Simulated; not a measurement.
Reactions of C4H6O, SMILES `CC#COC`.

Program: an electronic-structure code. Geometries: PBE0-D4/def2-TZVP. ΔE: electronic, gas phase. CCSD(T)/CBS adds triple-zeta CCSD(T) − MP2 to the extrapolated MP2 energy (def2 sets, frozen cores). This one scheme is used for every species, atoms too. Open shells (•) are unrestricted, without spin–orbit coupling. Spin–orbit coupling would lower the free atoms: a little for C, O. For Ge, Se outer-core shells are correlated without core-valence functions, so the limit isn't a true one: a few kJ/mol of doubt a bond, and 10 to 20 or more in all where bonds break to atoms. Scalar relativity is left out up to krypton. One conformer a species, not always the lowest.

```tsv
reaction	CCSD(T)/CBS(def2) (kJ/mol)
`CC#COC` → 4 C• + 6 H• + O•	?
`CC#COC` + `C=CC` → `C=CCC#CC` + CH₃OH	-66
`CC#COC` → `C=COC=C`	-90
`CC#COC` + `FB(Cl)[SeH]` → `C[Se]B(F)Cl` + `C#COC`	11
`CC#COC` + `[SiH3]S` → `CC#CS[SiH3]` + CH₃OH	-54
`CC#COC` → `C#COC` + `[CH2]` (triplet)	?
`CC#COC` + `[CH3][GeH2][SeH]` → `[CH3][GeH2][Se]C` + `C#COC`	?
`CC#COC` → `CC1(O)C=C1`	-11
`CC#COC` + H₂ → `C#COC` + CH₄	-54
`CC#COC` + NH₃ → `COC#CN` + CH₄	42
```

Question: Fill in the missing values. (An estimate is asked.)

Answer: Computed: `CC#COC` → 4 C• + 6 H• + O•: +4518.4 kJ/mol; `CC#COC` → `C#COC` + `[CH2]` (triplet): +449.3 kJ/mol; `CC#COC` + `[CH3][GeH2][SeH]` → `[CH3][GeH2][Se]C` + `C#COC`: +20.3 kJ/mol.

Largest T1 diagnostic: 0.013, for `C=COC=C`.

Wall-clock times of runs on species here (2 to 14 atoms): PBE0-D4/def2-TZVP relaxation (18 runs), 0.15 to 85 s each; PBE0-D4/def2-TZVP vibrational analysis (14 runs), 0.15 s to 7.1 min each. They ran on 2 to 4 threads of various AMD EPYC, Arm Neoverse and Intel Xeon processors (where recorded). Some hosts were shared, so the times are rough. The program was a development build.
